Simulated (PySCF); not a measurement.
# Checking a proposed structure

A compound C5H3FN2O gives the data below (simulated from a calculation) and was assigned the structure `Cc1nc(C#N)c(F)o1`.

13C{1H} NMR (computed): δ 144.5 (C), 143.2 (C), 114.6 (C), 113.8 (C), 59.8 (CH3).

1H NMR (500 MHz, computed): δ 4.14 (s, 3H).

Level of theory: structure optimised with GFN2-xTB, NMR shieldings at PBE0/pcSseg-1/GIAO, in PySCF 2.14.0 with density-fitted response routines (in vacuum, one computed conformer, rapidly exchanging positions averaged, no relativistic terms).

Shifts are taken against calculated references (same method and geometry level): TMS for 1H, 13C.

Question: Compare with the shifts computed for the proposed structure, pairing carbons in order of shift.

Answer: Structure with atom numbers: `[CH3:1][c:2]1[n:3][c:4]([C:5]#[N:6])[c:7]([F:8])[o:9]1` (H(Xn): hydrogen on atom n).

```tsv
atom	computed for proposal	given list	difference
C7	174.5	144.5	+30.0
C2	155.8	143.2	+12.6
C5	114.8	114.6	+0.2
C4	96.5	113.8	-17.3
C1	16.6	59.8	-43.2
```

The rms difference is 25.4 ppm and the largest -43.2 ppm at C1 (methyl carbon on an aromatic ring). The proposal doesn't fit.

Question: Which isomer fits?

Answer: SMILES CO/C(C#N)=C(/F)C#N.

- Carbon types of the structure: 4 × C, 1 × CH3, which accounts for all hydrogens.
- δC 144.5: β carbon of an enol-ether or enamine type C=C.
- δC 143.2: alkene carbon bearing oxygen; an sp2 carbon further deshielded by the attached heteroatom.
- δC 114.6, 113.8: nitrile carbon; this is the usual window of a C≡N carbon, which has no attached hydrogen.
- δC 59.8: methyl carbon bonded to O; pulled downfield by the heteroatom.

Other isomers checked: O=Cc1ccnnc1F (rms 42.4 ppm).

This is the structure that produced the data.

Splittings by 19F in the carbon and heteronuclear signals aren't shown, as no couplings were computed. Shifts are as computed. Against solution values, carbons near 30 ppm lie about +3 ppm off and those near 130 ppm about +5 ppm. Of 1211 compounds with measured shifts, 218 miss one by over three times the rms of a fit or turn the order of signals round; such compounds aren't used in these exercises.

Timing: 3 timed runs behind this (PBE0/pcSseg-1 NMR shielding; inputs of 12 atoms) took 31 to 51 s of wall time each, on one thread of Arm Neoverse N1 or Intel Xeon at 2.7 GHz. The hosts were shared with other jobs, which can slow a run.
